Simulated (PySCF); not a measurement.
Isomers of C5H8O4.

All values: PBE0/pcSseg-1 (PySCF) at GFN2-xTB geometries, gas phase, one conformer each.

Task: Rank by LUMO energy, lowest first.
A. `[O:1]=[C:2]([OH:3])[C@@H:4]1[CH2:5][CH2:6][O:7][CH2:8][O:9]1` with O1–C2–O3–H -1°, O1–C2–C4–C5 -31°, C2–C4–C5–C6 -77°, C4–C5–C6–O7 -53°, C5–C6–O7–C8 59°, C6–O7–C8–O9 -61°
B. `[CH3:1][O:2][C:3](=[O:4])[C@@H:5]([CH3:6])[O:7][CH:8]=[O:9]` with C1–O2–C3–O4 -3°, O2–C3–C5–C6 96°, C3–C5–O7–C8 54°, C5–O7–C8–O9 2°
C. `[CH3:1][CH2:2][O:3][C:4](=[O:5])[C:6](=[O:7])[O:8][CH3:9]` with C1–C2–O3–C4 83°, C2–O3–C4–O5 1°, O3–C4–C6–O7 -8°, C4–C6–O8–C9 180°
D. `[CH3:1][C:2](=[O:3])[O:4][CH:5]1[O:6][CH2:7][CH2:8][O:9]1` with C1–C2–O4–C5 179°, C2–O4–C5–O6 -119°, O4–C5–O6–C7 -85°, C5–O6–C7–C8 -20°, O6–C7–C8–O9 1°, C7–C8–O9–C5 19°
E. `[CH3:1][O:2][C:3](=[O:4])[O:5][CH:6]1[CH2:7][O:8][CH2:9]1` with C1–O2–C3–O4 1°, O2–C3–O5–C6 179°, C3–O5–C6–C7 -117°

Result: C (-1.54 eV), A (-0.18 eV), B (0.00 eV), D (0.29 eV), E (1.01 eV).

Task: Rank by the lowest Hirshfeld charge on any atom, highest value first.
A. `[CH3:1][CH2:2][O:3][C:4](=[O:5])[C:6](=[O:7])[O:8][CH3:9]` with C1–C2–O3–C4 83°, C2–O3–C4–O5 1°, O3–C4–C6–O7 -8°, C4–C6–O8–C9 180°
B. `[CH3:1][O:2][C:3](=[O:4])[O:5][CH:6]1[CH2:7][O:8][CH2:9]1` with C1–O2–C3–O4 1°, O2–C3–O5–C6 179°, C3–O5–C6–C7 -117°
C. `[CH3:1][O:2][C:3](=[O:4])[CH2:5][O:6][C:7]([CH3:8])=[O:9]` with C1–O2–C3–O4 2°, O2–C3–C5–O6 163°, C3–C5–O6–C7 -63°, C5–O6–C7–C8 174°

Result: A (-0.247 e), C (-0.259 e), B (-0.273 e).

Task: Rank by HOMO energy, highest first.
A. `[CH3:1][CH2:2][O:3][C:4](=[O:5])[C:6](=[O:7])[O:8][CH3:9]` with C1–C2–O3–C4 83°, C2–O3–C4–O5 1°, O3–C4–C6–O7 -8°, C4–C6–O8–C9 180°
B. `[CH3:1][O:2][C:3](=[O:4])[C@@H:5]([CH3:6])[O:7][CH:8]=[O:9]` with C1–O2–C3–O4 -3°, O2–C3–C5–C6 96°, C3–C5–O7–C8 54°, C5–O7–C8–O9 2°
C. `[CH3:1][O:2][C:3](=[O:4])[O:5][CH:6]1[CH2:7][O:8][CH2:9]1` with C1–O2–C3–O4 1°, O2–C3–O5–C6 179°, C3–O5–C6–C7 -117°
D. `[CH3:1][C:2](=[O:3])[O:4][CH:5]1[O:6][CH2:7][CH2:8][O:9]1` with C1–C2–O4–C5 179°, C2–O4–C5–O6 -119°, O4–C5–O6–C7 -85°, C5–O6–C7–C8 -20°, O6–C7–C8–O9 1°, C7–C8–O9–C5 19°

Result: C (-7.42 eV), A (-7.84 eV), D (-7.98 eV), B (-8.13 eV).

All values together:

| SMILES | μ (D) | HOMO (eV) | LUMO (eV) | lowest IAO charge (e) | highest IAO charge (e) | lowest Hirshfeld charge (e) | highest Hirshfeld charge (e) |
| --- | --- | --- | --- | --- | --- | --- | --- |
| CC(=O)OC1OCCO1 | 3.82 | -7.98 | 0.29 | -0.477 (C) | +0.536 (C) | -0.255 (O) | +0.223 (C) |
| O=C(O)[C@@H]1CCOCO1 | 0.97 | -7.74 | -0.18 | -0.467 (O) | +0.507 (C) | -0.264 (O) | +0.208 (C) |
| COC(=O)OC1COC1 | 2.15 | -7.42 | 1.01 | -0.508 (O) | +0.665 (C) | -0.273 (O) | +0.264 (C) |
| COC(=O)COC(C)=O | 1.74 | -8.06 | 0.20 | -0.476 (C) | +0.536 (C) | -0.259 (O) | +0.218 (C) |
| COC(=O)[C@@H](C)OC=O | 2.40 | -8.13 | 0.00 | -0.462 (O) | +0.514 (C) | -0.259 (O) | +0.200 (C) |
| O=C(O)C1COCOC1 | 1.34 | -7.94 | -0.15 | -0.472 (O) | +0.529 (C) | -0.268 (O) | +0.219 (C) |
| CCOC(=O)C(=O)OC | 0.53 | -7.84 | -1.54 | -0.436 (O) | +0.471 (C) | -0.247 (O) | +0.200 (C) |
| COC(=O)CC(=O)OC | 0.58 | -8.12 | -0.29 | -0.461 (O) | +0.530 (C) | -0.262 (O) | +0.216 (C) |

Conformers: `[CH3:1][C:2](=[O:3])[O:4][CH:5]1[O:6][CH2:7][CH2:8][O:9]1` with C1–C2–O4–C5 179°, C2–O4–C5–O6 -119°, O4–C5–O6–C7 -85°, C5–O6–C7–C8 -20°, O6–C7–C8–O9 1°, C7–C8–O9–C5 19°; `[O:1]=[C:2]([OH:3])[C@@H:4]1[CH2:5][CH2:6][O:7][CH2:8][O:9]1` with O1–C2–O3–H -1°, O1–C2–C4–C5 -31°, C2–C4–C5–C6 -77°, C4–C5–C6–O7 -53°, C5–C6–O7–C8 59°, C6–O7–C8–O9 -61°; `[CH3:1][O:2][C:3](=[O:4])[O:5][CH:6]1[CH2:7][O:8][CH2:9]1` with C1–O2–C3–O4 1°, O2–C3–O5–C6 179°, C3–O5–C6–C7 -117°; `[CH3:1][O:2][C:3](=[O:4])[CH2:5][O:6][C:7]([CH3:8])=[O:9]` with C1–O2–C3–O4 2°, O2–C3–C5–O6 163°, C3–C5–O6–C7 -63°, C5–O6–C7–C8 174°; `[CH3:1][O:2][C:3](=[O:4])[C@@H:5]([CH3:6])[O:7][CH:8]=[O:9]` with C1–O2–C3–O4 -3°, O2–C3–C5–C6 96°, C3–C5–O7–C8 54°, C5–O7–C8–O9 2°; `[O:1]=[C:2]([OH:3])[CH:4]1[CH2:5][O:6][CH2:7][O:8][CH2:9]1` with O1–C2–O3–H 0°, O1–C2–C4–C5 -58°, C2–C4–C5–O6 173°, C4–C5–O6–C7 -58°, C5–O6–C7–O8 61°, O6–C7–O8–C9 -61°; `[CH3:1][CH2:2][O:3][C:4](=[O:5])[C:6](=[O:7])[O:8][CH3:9]` with C1–C2–O3–C4 83°, C2–O3–C4–O5 1°, O3–C4–C6–O7 -8°, C4–C6–O8–C9 180°; `[CH3:1][O:2][C:3](=[O:4])[CH2:5][C:6](=[O:7])[O:8][CH3:9]` with C1–O2–C3–O4 -2°, O2–C3–C5–C6 -102°, C3–C5–C6–O7 77°, C5–C6–O8–C9 177°.

Time and hardware: 8 timed runs behind this (PBE0/pcSseg-1 NMR shielding; inputs of 17 atoms) took 26 s to 2.1 min of wall time each (median 65 s), on one thread of Intel Xeon at 2.5 GHz (where recorded). Some hosts were shared with other jobs, which can slow a run.
